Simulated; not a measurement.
Polarisability of the curium ion Cm3+, [Rn] 5f7, at imaginary frequency. Method: scalar-relativistic Kohn-Sham, LDA (Slater exchange, VWN5 correlation), spin-polarised, spherical densities, finite nucleus; open shells are filled with parallel spins first (spin-orbit coupling, left out, can overturn this in heavy ions); Fermi nuclear charge, rms radius 5.8153 fm; computed with a radial shooting solver on a logarithmic mesh with Libxc functionals. Response by self-consistent Sternheimer equations with the Hartree and adiabatic LDA kernel, the relativistic mass of each level held fixed and spin-orbit coupling left out.

w (hartree),alpha1(iw) (bohr^3)
0.00266,8.448
0.0143,8.445
0.0360,8.425
0.0697,8.362
0.118,8.215
0.186,7.933
0.280,7.479
0.413,6.845
0.605,6.015
0.892,4.948
1.35,3.665
2.12,2.345
3.59,1.236
6.94,0.4823
17.5,0.1101

Static values: alpha1 = 8.448 bohr^3 (1.252 angstrom^3; uncoupled 18.06). C6 = 61.10, triple-dipole C9 = 345.6 atomic units. One-pole (London) frequency 4 C6 / (3 alpha1^2) = 1.141 hartree, against 1.191 for minus the highest occupied eigenvalue.

The run behind this took 3.9 s of wall time on one thread (processor not recorded).
